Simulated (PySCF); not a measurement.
Constitutional and geometric isomers with formula C3H7N. Isolated molecules, 0 K electronic values unless said otherwise. One relaxed conformer stands for each flexible species; it need not be the lowest. Strings in code marks are SMILES.

Calculation: PySCF with PBE-D3(BJ)/def2-TZVP // PBE0-D3(BJ)/def2-TZVP. 

```
species                              LUMO (eV)  HOMO (eV)
-----------------------------------  ---------  ---------
`[H]/N=C\CC` (C–C–C–N torsion 122°)      -1.17      -5.94
`C=NCC` (C–N–C–C torsion 121°)             [?]      -5.84
`CC(C)=N`                                -0.89      -5.85
`C/C=N/C`                                -0.98      -5.71
`C=CNC` (C–C–N–C torsion 152°)             [?]      -4.62
`C/C=C/N`                                    –      -4.56
`C(=C/N)/C`                                  –      -4.60
`C=C(C)N`                                  [?]      -4.75
```

### Question
Complete the blanks.

### Answer

- `C=NCC` (C–N–C–C torsion 121°), LUMO (eV): -1.41
- `C=CNC` (C–C–N–C torsion 152°), LUMO (eV): -0.01
- `C=C(C)N`, LUMO (eV): 0.00
